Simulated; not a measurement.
Neutral platinum, 78 electrons, occupied as [Kr] 4d10 4f14 5s2 5p4 5d9 6s1 6p2 (not the ground configuration).

Calculated with a radial shooting solver on a logarithmic mesh with Libxc functionals: scalar-relativistic Kohn-Sham, BLYP, spin-polarised, spherical densities, finite nucleus; open shells are filled with parallel spins first (spin-orbit coupling, left out, can overturn this in heavy ions); Fermi nuclear charge, rms radius 5.427 fm.

Energy parts (hartree):
part                       energy
total                 -18406.3860
kinetic                20518.4548
electron-nucleus      -45693.1071
Hartree                 7122.7163
exchange-correlation    -354.4501

Orbitals (lengths in bohr, moments of r in powers of bohr; r(90%) holds 90 % of the orbital's charge):
1s up: occ. 1; eigenvalue (hartree) -2881.907; <r> 0.01715; r(90%) 0.0313; <r^4> 4.520e-07; <1/r> 93.91
1s down: occ. 1; eigenvalue (hartree) -2881.896; <r> 0.01715; r(90%) 0.0313; <r^4> 4.520e-07; <1/r> 93.91
2s up: occ. 1; eigenvalue (hartree) -506.7692; <r> 0.07236; r(90%) 0.112; <r^4> 0.00006658; <1/r> 22.01
2s down: occ. 1; eigenvalue (hartree) -506.7601; <r> 0.07236; r(90%) 0.112; <r^4> 0.00006658; <1/r> 22.01
2p up: occ. 3; eigenvalue (hartree) -439.4283; <r> 0.06522; r(90%) 0.106; <r^4> 0.00005363; <1/r> 19.67
2p down: occ. 3; eigenvalue (hartree) -439.4168; <r> 0.06522; r(90%) 0.106; <r^4> 0.00005363; <1/r> 19.67
3s up: occ. 1; eigenvalue (hartree) -119.4427; <r> 0.1871; r(90%) 0.274; <r^4> 0.002415; <1/r> 8.160
3s down: occ. 1; eigenvalue (hartree) -119.4346; <r> 0.1871; r(90%) 0.274; <r^4> 0.002415; <1/r> 8.160
3p up: occ. 3; eigenvalue (hartree) -99.82211; <r> 0.1882; r(90%) 0.281; <r^4> 0.002641; <1/r> 7.465
3p down: occ. 3; eigenvalue (hartree) -99.81289; <r> 0.1882; r(90%) 0.281; <r^4> 0.002641; <1/r> 7.465
3d up: occ. 5; eigenvalue (hartree) -78.49997; <r> 0.1704; r(90%) 0.264; <r^4> 0.002031; <1/r> 7.032
3d down: occ. 5; eigenvalue (hartree) -78.48986; <r> 0.1704; r(90%) 0.264; <r^4> 0.002031; <1/r> 7.032
4s up: occ. 1; eigenvalue (hartree) -26.08317; <r> 0.4151; r(90%) 0.595; <r^4> 0.05466; <1/r> 3.492
4s down: occ. 1; eigenvalue (hartree) -26.06662; <r> 0.4151; r(90%) 0.595; <r^4> 0.05461; <1/r> 3.492
4p up: occ. 3; eigenvalue (hartree) -19.64570; <r> 0.4419; r(90%) 0.641; <r^4> 0.07303; <1/r> 3.158
4p down: occ. 3; eigenvalue (hartree) -19.62872; <r> 0.4418; r(90%) 0.641; <r^4> 0.07285; <1/r> 3.158
4d up: occ. 5; eigenvalue (hartree) -11.81666; <r> 0.4682; r(90%) 0.699; <r^4> 0.1022; <1/r> 2.826
4d down: occ. 5; eigenvalue (hartree) -11.79663; <r> 0.4678; r(90%) 0.698; <r^4> 0.1016; <1/r> 2.828
4f up: occ. 7; eigenvalue (hartree) -3.11510; <r> 0.5149; r(90%) 0.830; <r^4> 0.2154; <1/r> 2.392
4f down: occ. 7; eigenvalue (hartree) -3.08669; <r> 0.5127; r(90%) 0.825; <r^4> 0.2102; <1/r> 2.399
5s up: occ. 1; eigenvalue (hartree) -4.24996; <r> 0.9433; r(90%) 1.35; <r^4> 1.437; <1/r> 1.432
5s down: occ. 1; eigenvalue (hartree) -4.15469; <r> 0.9424; r(90%) 1.35; <r^4> 1.438; <1/r> 1.435
5p up: occ. 3; eigenvalue (hartree) -2.53146; <r> 1.082; r(90%) 1.56; <r^4> 2.618; <1/r> 1.225
5p down: occ. 1; eigenvalue (hartree) -2.43347; <r> 1.084; r(90%) 1.57; <r^4> 2.647; <1/r> 1.224
5d up: occ. 5; eigenvalue (hartree) -0.58258; <r> 1.493; r(90%) 2.29; <r^4> 12.23; <1/r> 0.8783
5d down: occ. 4; eigenvalue (hartree) -0.49693; <r> 1.511; r(90%) 2.32; <r^4> 13.11; <1/r> 0.8684
6s up: occ. 1; eigenvalue (hartree) -0.38392; <r> 2.557; r(90%) 3.76; <r^4> 86.44; <1/r> 0.4989
6s down: occ. 0; eigenvalue (hartree) -0.32386; <r> 2.594; r(90%) 3.84; <r^4> 94.34; <1/r> 0.4931
6p up: occ. 2; eigenvalue (hartree) -0.12594; <r> 3.608; r(90%) 5.48; <r^4> 395.0; <1/r> 0.3501

The highest occupied level is 6p up at -3.427 eV. The configuration is held as typed, so some empty levels lie below it. The density falls to 0.001 e/bohr^3 at r = 4.91 bohr. The spin density at the nucleus is 155.9 e/bohr^3 (1s -3.8, 2s 0.6, 3s 1.8, 4s 2.1, 5s -9.9, 6s 165.1). The electron density at the nucleus is 2.118e+06 e/bohr^3 (large components only). Spin moment in Bohr magnetons: 6.

Run time: the run behind this took 0.41 s of wall time on one thread (processor not recorded).
